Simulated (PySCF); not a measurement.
Ionisation energy of Fm⁷¹⁺ by level of theory

Fm⁷¹⁺ [Ar] 3d10 4s1 [4s1/2^1, M_J = 1/2] → Fm⁷²⁺ [Ar] 3d10, as a difference of total energies. All numbers are calculated (PySCF 2.14, the two-component X2C-1e Hamiltonian, in an uncontracted even-tempered set (15 s from 15 bohr⁻², ratio 2.8; 14 p from 19 bohr⁻², ratio 2.8; 8 d from 34 bohr⁻², ratio 2.8; 4 f from 73 bohr⁻², ratio 3)). Correlated levels: [Ne] frozen; the 76 highest virtual spinors dropped. "Screened" scales the spin-orbit matrix elements by Boettger's factors to mimic the two-electron term; Breit and QED terms are absent.

| method | ionisation energy (eV) |
| --- | --- |
| GHF (spin-free) | 5831.3 |
| GMP2 (spin-free) | 5832.7 |
| GHF (screened spin-orbit) | 5828.8 |
| GMP2 (screened spin-orbit) | 5830.3 |

Breit and QED terms and the two-electron picture change are absent.

For comparison: 5860 ± 60 eV (theoretical estimate listed by NIST; NIST Atomic Spectra Database, ionization energies).
